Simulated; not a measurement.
A set of 12 reactions (ligand exchange), with CCSD(T)/CBS values in kJ/mol:

| reaction | ΔE |
| --- | --- |
| `Cl[SiH2][SbH2]` + `O[SiH3]` → `[SiH3][O][SbH2]` + `[SiH3]Cl` | 27.1 |
| `F[SiH2][SnH3]` + CH₃OH → `C[O][SnH3]` + `F[SiH3]` | 1.1 |
| `O[SiH2][AlH][SiH3]` + `OB(O)Cl` → `OB(Cl)O[SiH3]` + `O[SiH2][AlH2]` | -81.1 |
| `[F][Al]([F])[S][AlH2]` + `O[SiH3]` → `[F][Al]([F])[O][SiH3]` + `[AlH2][SH]` | -17.1 |
| `B[SiH2]F` + HI → `F[SiH2]I` + BH₃ | -108.2 |
| `CN([SiH2]O)[SiH](F)F` + `O[SiH2]F` → `F[SiH2]O[SiH](F)F` + `CN[SiH2]O` | -51.8 |
| `O=C1C[SiH]1[SiH2]O` + `O[SiH](O)O` → `O[SiH2]O[SiH](O)O` + `O=C1C[SiH2]1` | -127.6 |
| `NC[SiH2][SiH2]Cl` + H₂S → `NC[SiH2]S` + `[SiH3]Cl` | -60.7 |
| `[NH2][Mg][O][SiH3]` + H₂S → `[SiH3][O][Mg][SH]` + NH₃ | -76.5 |
| `C/[C]([GeH3])=C\F` + `N[SiH3]` → `[SiH3][NH][GeH3]` + `C/C=C\F` | -16.1 |
| `B[SiH](F)[SeH]` + `CC(C)N` → `BNC(C)C` + `F[SiH2][SeH]` | -164.1 |
| `O[SiH](O)[CH2][GeH3]` + `N[SiH](F)F` → `O[SiH](O)N[SiH](F)F` + `[CH3][GeH3]` | -67.0 |

Isolated molecules relaxed with PBE0-D4/def2-TZVP; ΔE leaves out vibrations. CCSD(T)/CBS adds triple-zeta CCSD(T) − MP2 to the extrapolated MP2 energy (def2 sets, frozen cores). This one scheme is used for every species. Double bonds are as drawn, so ΔE can hold a change between cis and trans. Functionals use def2-TZVPP. B3LYP here is the variant with VWN-RPA as its local correlation; programs differ in this. Elements past krypton have def2 core potentials. For Ge, I, Mg, Sb, Se, Sn outer-core shells are correlated without core-valence functions, which leaves a few kJ/mol of doubt a bond. Scalar relativity is left out up to krypton. One conformer a species, not always the lowest. Close contacts that the SMILES don't draw, and that count in the energies: Al···F 1.99 Å in `[F][Al]([F])[S][AlH2]`; Se···B 2.25 Å in `B[SiH](F)[SeH]`.

Question: Give the mean, mean absolute and largest difference (level minus CCSD(T)/CBS, kJ/mol) for: PBE-D4, r2SCAN-D4, PBE0-D4, B3LYP-D4, ωB97X-V, B2PLYP, PBE, r2SCAN, PBE0, B3LYP, CCSD/def2-TZVPP, HF/CBS(def2), MP2/CBS(def2), CCSD/CBS(def2). (Best estimate.)

Answer: the program gave:
| level | mean | mean absolute | largest |
| --- | --- | --- | --- |
| PBE-D4 | 13.6 | 13.9 | 29.4 |
| r2SCAN-D4 | 3.9 | 5.0 | 14.1 |
| PBE0-D4 | 9.3 | 10.2 | 20.6 |
| B3LYP-D4 | -1.2 | 3.6 | -10.6 |
| ωB97X-V | 0.3 | 1.9 | 6.3 |
| B2PLYP | -3.4 | 4.2 | -9.9 |
| PBE | 13.1 | 13.3 | 30.0 |
| r2SCAN | 3.8 | 5.0 | 14.2 |
| PBE0 | 8.8 | 9.8 | 20.9 |
| B3LYP | -2.1 | 5.1 | -13.7 |
| CCSD/def2-TZVPP | -1.9 | 3.9 | -10.3 |
| HF/CBS(def2) | -20.9 | 20.9 | -51.1 |
| MP2/CBS(def2) | -2.5 | 4.5 | -15.9 |
| CCSD/CBS(def2) | -2.4 | 2.7 | -7.0 |

The largest T1 diagnostic in the set is 0.017, for `O=C1C[SiH2]1` (customary mark 0.02).

CCSD(T)/CBS is a level of theory with its own doubt, and the functionals carry their triple-zeta basis error, so these figures describe this set and don't rank the functionals.

Wall times of runs on species here (2 to 15 atoms): PBE-D4/def2-TZVPP single point (45 runs), 0.2 to 16 s each on 2 to 4 threads, plus one NVIDIA H100 GPU for 4 of the runs; PBE0-D4/def2-TZVPP single point (45 runs), 0.25 to 16 s each on 2 to 4 threads, plus one NVIDIA H100 GPU for 4 of the runs; r2SCAN-D4/def2-TZVPP single point (45 runs), 0.45 to 18 s each on 2 to 4 threads, plus one NVIDIA H100 GPU for 4 of the runs; wB97X-V/def2-TZVPP single point (45 runs), 0.45 to 28 s each on 2 to 4 threads, plus one NVIDIA H100 GPU for 4 of the runs; CCSD(T)/def2-TZVPP single point (45 runs), 0.3 s to 11 min each on 2 to 4 threads, plus one NVIDIA H100 GPU for 5 of the runs; PBE0-D4/def2-TZVP vibrational analysis (35 runs), 2.9 s to 4 min each on 2 to 4 threads. They ran on various AMD EPYC, Arm Neoverse and Intel Xeon processors (where recorded). Some hosts and some GPUs were shared with other jobs. The program was a development build.
